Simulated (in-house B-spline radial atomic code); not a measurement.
# Ionising the dubnium ion Db⁸⁺ with different functionals

Computed with an all-electron radial atomic-structure program (B-spline basis): scalar-relativistic (spin-free X2C) Hamiltonian, Fermi nucleus of rms radius 5.95995 fm, spin-polarised at highest spin, spherical fractional occupations for the functionals, and exact exchange of hybrids averaged over the configuration. The ionisation energy is the difference of two self-consistent energies, [Rn] 5f11 → [Rn] 5f10, without Breit or QED terms; ε is the level of the shell that loses the electron (its least bound occupied spin orbital). There is no spin-orbit coupling in this Hamiltonian.

| method | rung | ΔSCF (eV) | -ε(5f) (eV) |
| --- | --- | --- | --- |
| PBE0 | global hybrid | 150.91 | 143.07 |
| B3LYP | global hybrid | 150.85 | 142.31 |
| TPSSh | global hybrid | 150.93 | 140.98 |
| BHandHLYP | global hybrid | 150.27 | 145.99 |
| r2SCAN0 | global hybrid | 150.85 | 143.10 |
| B97-1 | global hybrid | 150.95 | 142.53 |
| HSE06 | range-separated hybrid | ? | ? |
| wB97X | range-separated hybrid | ? | ? |
| CAM-B3LYP | range-separated hybrid | 150.76 | 144.28 |
| LC-wPBE | range-separated hybrid | 151.01 | 145.30 |

(1) What does wB97X give?

(2) What does HSE06 give?

(3) Among the functionals, which spreads more, the ΔSCF values or the orbital energies?

(4) How do they compare with the NIST value?

Answers

(1) ΔSCF 150.78 eV, and -ε(5f) = 145.33 eV.

(2) ΔSCF 150.84 eV, and -ε(5f) = 142.59 eV.

(3) The orbital energies: ΔSCF values span about 0.74 eV and the orbital energies 5.01 eV; here energy differences depend much less on the functional than eigenvalues do.

(4) NIST lists 145 eV ± 2.2 (tabulated theory, ground level to ground level). Errors run from +5.17 to +5.91 eV. The correlated functionals all miss on the same side by more than they spread, so the cause is common to them (spin-orbit coupling, Breit-QED terms, multiplet and fine-structure energies, or a listed next ion that isn't the cheapest removal here) and closeness doesn't rank the functionals.

Time and hardware: 10 timed runs behind this needed 1.1 to 5.8 s of wall time each (median 1.4 s), on one thread (processor not recorded).
